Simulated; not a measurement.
Program: an electronic-structure code. Geometries: PBE0-D4/def2-TZVP. ΔE: electronic, gas phase. CCSD(T)/CBS adds triple-zeta CCSD(T) − MP2 to the extrapolated MP2 energy (def2 sets, frozen cores). Functionals use def2-TZVPP. B3LYP here is the variant with VWN-RPA as its local correlation; programs differ in this. Each species was taken in one conformer, which may not be the lowest.

`CNB[SiH3]` + `COB(C)O` → `COB(C)O[SiH3]` + `BNC`  (cleavage of the Si–B bond)

```
             level  ΔE (kJ/mol)
            PBE-D4        -78.8
          B3LYP-D4       -103.6
            r2SCAN        -95.0
    MP2/def2-TZVPP       -107.4
CCSD(T)/def2-TZVPP       -100.2
     HF/def2-QZVPP       -127.9
      HF/CBS(def2)       -128.2
    CCSD/CBS(def2)       -104.9
```

(1) What does CCSD(T)/CBS give? (Estimate.)

Largest T1 diagnostic among the species: 0.014.

Answers

(1) The calculation gave: -101.8 kJ/mol. The listed levels differ from it by 23.0, -1.8, 6.8, -5.6, 1.6, -26.1, -26.4, -3.1 kJ/mol.

From PBE to PBE0 (25 % exact exchange), in def2-TZVPP and without D4, ΔE moves by −8.1 kJ/mol. In def2-TZVPP, CCSD(T) changes the Hartree–Fock value by +25.4 kJ/mol (the triples alone add +3.2 kJ/mol) and MP2 changes it by +18.3 kJ/mol.

CCSD(T)/CBS has its own doubt, a few kJ/mol and more with outer-core shells, so smaller differences from it don't rank the levels.

Wall times of runs on species here (9 to 15 atoms): PBE-D4/def2-TZVPP single point (4 runs), 0.9 to 15 s each on 2 to 4 threads, plus one NVIDIA H100 GPU for one of the runs; PBE0-D4/def2-TZVP vibrational analysis (3 runs), 28 s to 3.5 min each on 2 to 4 threads. They ran on various AMD EPYC and Arm Neoverse processors (where recorded). Some hosts and some GPUs were shared, and the program was a development build.
